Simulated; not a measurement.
Values are calculated unless marked as measured or tabulated.
All-electron atom: No34+ in [Xe] 4f14 (the NIST ground configuration).

Level of theory: scalar-relativistic Kohn-Sham, LB94 model potential, spin-polarised, spherical densities, finite nucleus; Fermi nuclear charge, rms radius 5.9 fm (estimated from 0.836 A^(1/3) + 0.57 fm) (a radial shooting solver on a logarithmic mesh with Libxc functionals).

Energy parts (eV):
kinetic: 1217207.79
electron-nucleus: -2464981.21
Hartree: 281934.45
(The LB94 potential has no energy functional, so no total or exchange-correlation energy is given.)

Orbitals (lengths in bohr, moments of r in powers of bohr; <r^-3> diverges for s and p1/2; r(90%) holds 90 % of the orbital's charge):
orbital  occ.  eigenvalue (eV)  <r^-3>  r(90%)  <1/r>       <r^4>
1s          2        -151484.5       -  0.0218  150.0   1.099e-07
2s          2        -30422.98       -  0.0764  35.45  0.00001421
2p          6        -24445.15   75170  0.0768  27.68  0.00001461
3s          2        -8724.527       -   0.185  12.91   0.0004977
3p          6        -7102.180   19050   0.198  10.78   0.0006485
3d         10        -5917.301    1904   0.187  9.867   0.0005078
4s          2        -3103.257       -   0.383  5.691    0.009390
4p          6        -2572.373    5356   0.422  4.859     0.01365
4d         10        -2118.526   502.9   0.442  4.400     0.01621
4f         14        -1670.032   119.1   0.436  4.086     0.01492
5s          2        -1454.092       -   0.717  2.833      0.1174
5p          6        -1259.728    1760   0.790  2.478      0.1731

The highest occupied level is 5p at -1259.7 eV. The density falls to 0.001 e/bohr^3 at r = 1.30 bohr. For comparison, the ionisation energy in NIST's Atomic Spectra Database is 1220 eV (theoretical). In exact Kohn-Sham theory the highest level is minus the ionisation energy, but local and semilocal functionals leave it too shallow, through self-interaction and a potential that decays too fast; potentials with the right tail come closer. The electron density at the nucleus is 1.64e+07 e/bohr^3 (large components only). Summed over all electrons, <r^2> = 6.191 bohr^2, which gives a Langevin (diamagnetic) susceptibility term of -4.9 x 10^-6 cm^3/mol.

Beside tabulated values, note that scalar-relativistic runs lack spin-orbit coupling.

Time and hardware: the calculation behind this took 0.25 s (wall time) on one thread (processor not recorded).
